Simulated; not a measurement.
Values are calculated unless marked as measured or tabulated.
All-electron atom: I2+ in [Kr] 4d10 5s2 5p3.

Code: a radial shooting solver on a logarithmic mesh with Libxc functionals. Model: non-relativistic Kohn-Sham, PBEsol, spin-unpolarised, spherical densities, point nucleus; relativity is left out, which matters for an element this heavy.

Energy parts (Ry):
part                        energy
total                 -13832.27141
kinetic                13826.76830
electron-nucleus      -32769.18748
Hartree                 5455.17767
exchange-correlation    -345.02990

Orbitals (lengths in bohr, moments of r in powers of bohr):
| orbital | occ. | eigenvalue (Ry) | <r^4> | <1/r> |
|---|---|---|---|---|
| 1s | 2 | -2326.448 | 3.063e-06 | 52.45 |
| 2s | 2 | -351.7993 | 0.0005435 | 12.04 |
| 2p | 6 | -330.7337 | 0.0003535 | 12.05 |
| 3s | 2 | -72.02764 | 0.02280 | 4.389 |
| 3p | 6 | -63.16615 | 0.02182 | 4.317 |
| 3d | 10 | -46.68140 | 0.01769 | 4.186 |
| 4s | 2 | -13.73600 | 0.6589 | 1.794 |
| 4p | 6 | -10.63628 | 0.8260 | 1.692 |
| 4d | 10 | -5.34935 | 1.607 | 1.451 |
| 5s | 2 | -2.52515 | 26.52 | 0.6666 |
| 5p | 3 | -1.79696 | 47.05 | 0.5774 |
| 5d | 0 | -0.82913 | 227.1 | 0.3922 |
| 6s | 0 | -0.77256 | 701.7 | 0.2869 |

The highest occupied level is 5p at -24.449 eV. Virial ratio -V/T = 2.00040. For comparison, the ionisation energy in NIST's Atomic Spectra Database is 29.57 eV (measured). In exact Kohn-Sham theory the highest level is minus the ionisation energy, but local and semilocal functionals leave it too shallow, through self-interaction and a potential that decays too fast; potentials with the right tail come closer. Summed over all electrons, <r^2> = 42.76 bohr^2, which gives a Langevin (diamagnetic) susceptibility term of -33.9 x 10^-6 cm^3/mol.

Run on one thread of a shared host, so times are rough (Arm Neoverse V2): 0.11 s of CPU time, 0.11 s wall, 14 iterations on 2587 mesh points.

Beside tabulated values, note that spin-unpolarised runs miss the spin-polarisation part of the exchange energy of open shells.
